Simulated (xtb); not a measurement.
xtb was given this input:
```
$ xtb mol.xyz --gfn 2 --uhf 1 --alpb ch2cl2 --json

# file mol.xyz
8

F      2.08823266    -0.84310013     1.48714242
C      1.34967774    -0.21136558     0.60608940
F      2.10820213     0.63648515    -0.08184707
C      0.07347268    -0.39191493     0.43848846
C     -1.08282283     0.04051778    -0.34952189
F     -1.28492352     1.36519252    -0.24993221
F     -2.21267400    -0.55444525     0.03690842
F     -0.92572232    -0.22895712    -1.65564220
```

Problem. Give the total energy at the level GFN2-xTB with ALPB(ch2cl2) in xtb.

Solution. -29.9524 Eh

Problem. What is the computed dipole moment (GFN2-xTB with ALPB(ch2cl2))?

Solution. 1.33 D

Problem. Estimate the partial charges in atom order that GFN2-xTB with ALPB(ch2cl2) returns for this input.

Solution. F1 -0.13, C2 0.37, F3 -0.14, C4 -0.06, C5 0.52, F6 -0.18, F7 -0.18, F8 -0.18
